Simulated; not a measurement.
The geometry has D2d symmetry (within 0.05 Å) and had no frequency check at the DFT level, so a distortion to lower symmetry isn't ruled out.

Cartesian coordinates (Å):
```xyz
53

Ga     0.0000     0.0000     0.0000
Si    -1.5508    -1.1380     1.5508
Si    -1.5508     1.1380    -1.5508
Si     1.5510    -1.1376    -1.5510
Si     1.5510     1.1376     1.5510
Si    -3.0843    -2.5288     0.4121
Si    -2.9751    -0.0830    -2.9749
Si    -2.9751     0.0830     2.9750
Si    -3.0843     2.5288    -0.4121
Si     0.4123    -2.5286    -3.0844
Si    -0.4124    -2.5288     3.0845
Si    -0.4124     2.5288    -3.0845
Si     0.4124     2.5286     3.0844
Si     3.0842    -2.5285    -0.4120
Si     2.9753     0.0832    -2.9752
Si     2.9753    -0.0832     2.9752
Si     3.0842     2.5285     0.4120
H     -2.5092    -3.1230    -0.8447
H     -4.3301    -1.7588     0.0652
H     -3.4640    -3.6501     1.3472
H     -2.2162    -0.9373    -3.9505
H     -3.7571     0.9439    -3.7570
H     -3.9507    -0.9373    -2.2161
H     -2.2162     0.9373     3.9505
H     -3.9507     0.9373     2.2161
H     -3.7571    -0.9439     3.7570
H     -2.5092     3.1230     0.8447
H     -3.4640     3.6501    -1.3472
H     -4.3301     1.7588    -0.0652
H      1.3476    -3.6498    -3.4641
H      0.0654    -1.7587    -4.3302
H     -0.8443    -3.1229    -2.5092
H     -0.0653    -1.7586     4.3301
H      0.8442    -3.1235     2.5096
H     -1.3478    -3.6498     3.4644
H      0.8442     3.1235    -2.5096
H     -0.0653     1.7586    -4.3301
H     -1.3478     3.6497    -3.4644
H      1.3476     3.6498     3.4641
H     -0.8443     3.1229     2.5092
H      0.0654     1.7587     4.3302
H      4.3301    -1.7586    -0.0651
H      3.4639    -3.6500    -1.3470
H      2.5088    -3.1224     0.8447
H      3.9511     0.9373    -2.2163
H      3.7571    -0.9438    -3.7574
H      2.2164     0.9376    -3.9507
H      3.7571     0.9438     3.7574
H      3.9511    -0.9373     2.2163
H      2.2164    -0.9376     3.9507
H      3.4639     3.6500     1.3470
H      4.3301     1.7586     0.0651
H      2.5088     3.1224    -0.8447
```
Charge 0, spin multiplicity 2.

What is the computed total energy, highest occupied spin orbital, dipole moment and vertical electron affinity (Delta-SCF) (unnamed code with PBE-D3(BJ)/def2-SVP)?


```yaml
total_energy: -6573.9829 Ha
highest_occupied_spin_orbital: -5.70 eV
dipole_moment: 0.00 D
vertical electron affinity (Delta-SCF): 3.83 eV
```
